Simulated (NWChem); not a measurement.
```
             SMILES  formula  geometry optimised at
-  ----------------  -------  ---------------------
A       [F][AlH][F]    AlHF2          PBE0/def2-SVP
B        [SH][InH2]    InH3S          PBE0/def2-SVP
C  [F][Al]([F])[Cl]   AlClF2          PBE0/def2-SVP
D   [F][Al]([F])[I]    AlIF2          PBE0/def2-SVP
```

Task: Rank by static isotropic polarisability, lowest first, as NWChem gives it at B3LYP/def2-SVPD; def2 core potentials past Kr.

Result: A (24.4 bohr³), C (34.7 bohr³), D (56.0 bohr³), B (64.1 bohr³)
